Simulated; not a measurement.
Species: Ar3+. Configuration: [Ne] 3s2 3p3. Calculated with a radial shooting solver on a logarithmic mesh with Libxc functionals: Dirac Kohn-Sham, PBE, spin-unpolarised, spherical densities, finite nucleus; open shells are shared between the two j in proportion to 2j + 1; Fermi nuclear charge, rms radius 3.4274 fm.

Normalised radial functions P(r) = r R(r) (large component), r in bohr:

```
   r/bohr * 1s1/2, o 2s1/2, + 3d5/2 (the largest magnitude, 3.06, reaches the edge; | marks zero, & curves that meet)
  0.01064                             +  o        *
  0.01363                             +   o         *
  0.01733                             +    o           *
  0.02221                             +    o              *
  0.02824                             +     o               *
   0.0359                             +      o                 *
    0.046                             +      o                   *
  0.05848                             +     o                    *
  0.07494                             +    o                    *
  0.09526                             +  o                   *
   0.1211                            o+                  *
   0.1552                        o    +            *
   0.1973                    o        |+      *
   0.2528                o            |+  *
   0.3214               o             | &
   0.4086               o             * +
   0.5236                  o          *  +
   0.6656                      o      *    +
   0.8529                         o   *     +
    1.084                            o*      +
    1.389                             &      +
    1.766                             &     +
    2.245                             &    +
    2.877                             &  +
    3.658                             & +
    4.687                             &+
    5.959                             &
```

1s1/2: eigenvalue -3169.8 eV, 0 radial nodes, <r> = 0.0857 bohr, 90 % of the charge inside 0.153 bohr. 2s1/2: eigenvalue -345.06 eV, 1 radial node at r = 0.117 bohr, <r> = 0.413 bohr, 90 % of the charge inside 0.645 bohr. 3d5/2 (empty): eigenvalue -27.778 eV, 0 radial nodes, <r> = 1.68 bohr, 90 % of the charge inside 2.69 bohr.

Run time: the run behind this took 0.08 s of wall time on one thread (processor not recorded).
